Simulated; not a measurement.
The numbers below are computed, except where a source is named.
All-electron atom: Rb28+ in [He] 2s2 2p5. Level of theory: Dirac Kohn-Sham, exchange-only PBE, spin-unpolarised, spherical densities, point nucleus; open shells fill j = l - 1/2 first (a radial shooting solver on a logarithmic mesh with Libxc functionals).

Unscreened Slater integrals over Kohn-Sham orbitals (cm^-1). Large and small components are both included.

integral           value
F0(2p3/2,2p3/2)  1325600
F2(2p3/2,2p3/2)   632530
F0(2p3/2,2p1/2)  1342500
G2(2p3/2,2p1/2)   630330
F0(2p3/2,2s1/2)  1218400
G1(2p3/2,2s1/2)   690020
F0(2p3/2,1s1/2)  1799500
G1(2p3/2,1s1/2)   325000
F0(2p1/2,2p1/2)  1360300
F0(2p1/2,2s1/2)  1230900
G1(2p1/2,2s1/2)   684560
F0(2p1/2,1s1/2)  1855100
G1(2p1/2,1s1/2)   335800
F0(2s1/2,2s1/2)  1150300
F0(2s1/2,1s1/2)  1621400
G0(2s1/2,1s1/2)   163540
F0(1s1/2,1s1/2)  5135700

Time and hardware: the run behind this took 0.04 s of wall time on one thread of AMD EPYC 7R43. The host was shared, so the time is rough.
